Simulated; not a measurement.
Geometry optimisation, RKS PBE0-D4/STO-3G.

Input:

```yaml
crystal:
  periodic: [false, false, false]
  atoms:
    - { symbol: C, position_ang: [-0.45859, 1.35922, 0.3663] }
    - { symbol: S, position_ang: [1.06913, 0.83902, 0.19099] }
    - { symbol: Al, position_ang: [2.19685, 2.89427, 0.69739] }
    - { symbol: F, position_ang: [1.03248, 3.9851, 1.00816] }
    - { symbol: H, position_ang: [-0.62761, 2.39533, 0.64232] }
    - { symbol: H, position_ang: [-1.34664, 0.74036, 0.22331] }
    - { symbol: H, position_ang: [3.69697, 2.85016, 0.64815] }
total_charge: 1
basis:
  gaussian: { orbitals: STO-3G }
hamiltonian:
  xc: pbe0
  dispersion: d4
relax:
  f_tol: 0.015
  max_steps: 40
output:
  orbitals: {}
```

Launched with:

```bash
$ dft run input.yaml --threads 1 --pin off --max-ram 2048MiB --backend cpu --events-out ev --progress --plain --runs-dir out
```

Where does it end, and by what steps?

The forces met the threshold. Limits of this set-up: minimal basis. After 9 steps the energy has fallen by 0.127 eV; F4 moved furthest, 0.12 Å.

```tsv
step	energy less start (eV)	largest force component (eV/Å)	accepted
0	0.0000	0.928	yes
1	-0.0365	0.861	yes
2	0.1470	2.261	no
3	-0.1100	0.441	yes
4	-0.1201	0.207	yes
5	-0.1248	0.229	yes
6	-0.1249	0.220	yes
7	-0.1254	0.150	yes
8	-0.1269	0.018	yes
9	-0.1269	0.007	yes
```

```xyz
7
Properties=species:S:1:pos:R:3
C -0.434 1.417 0.379
S 1.105 0.892 0.204
Al 2.190 2.846 0.686
F 0.985 3.878 0.983
H -0.663 2.468 0.657
H -1.292 0.737 0.223
H 3.673 2.827 0.645
```

Whether the end is a true minimum wasn't checked by a vibrational analysis.

Run time: 36 s on 1 thread of Intel(R) Xeon(R) Processor @ 2.50GHz (Skylake/Cascade Lake), on a shared host, peak memory 0.15 GiB.
